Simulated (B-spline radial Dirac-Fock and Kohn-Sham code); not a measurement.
Ionisation of each subshell: Bh⁸²⁺

System: the Bh⁸²⁺ ion, [Ar] 3d7 (predicted ground configuration); nuclear rms radius 5.9733 fm (A = 270).

The computed values come from an atomic code on a B-spline grid: multi-electron Dirac-Fock with separately optimised hole states, Breit and Lamb-shift corrections added in first order. Electron correlation is not included. Energies are counted from the vacuum level.

All terms are in eV, carry their sign (relaxation lowers the binding energy) and add up to the binding energy; ⟨r⟩ is the mean radius of the orbital in the initial state.

| subshell | −ε (Koopmans) | relaxation | Breit | QED | binding energy | ⟨r⟩ (bohr) |
| --- | --- | --- | --- | --- | --- | --- |
| K (1s) | 177028.4 | -62.07 | -822.65 | -445.94 | 175697.7 | 0.011 |
| L1 (2s) | 40648.4 | -19.28 | -112.78 | -83.20 | 40433.1 | 0.044 |
| L2 (2p1/2) | 39666.6 | -25.03 | -186.53 | -14.74 | 39440.2 | 0.034 |
| L3 (2p3/2) | 31195.1 | -17.22 | -84.29 | -12.80 | 31080.8 | 0.047 |
| M1 (3s) | 15166.9 | -2.95 | -27.32 | -20.50 | 15116.2 | 0.113 |
| M2 (3p1/2) | 14738.3 | -3.85 | -44.11 | -4.51 | 14685.8 | 0.104 |
| M3 (3p3/2) | 12556.2 | -2.39 | -19.52 | -4.32 | 12530.0 | 0.124 |
| M4,5 (3d) | 11740.0 | -3.27 | -14.59 | 0.15 | 11722.3 | 0.111 |

For the deepest level, K (1s), the Breit terms make up -0.468 % of the binding energy, QED -0.254 % and orbital relaxation -0.035 %.

Going to the tabulated ground configuration of the next ion removes an electron from M4,5 (3d), computed at 11722.3 eV. NIST lists 11560 ± 170 eV as the ionisation energy of this species (theoretical), -162.31 eV from the computed value, within the stated uncertainty.
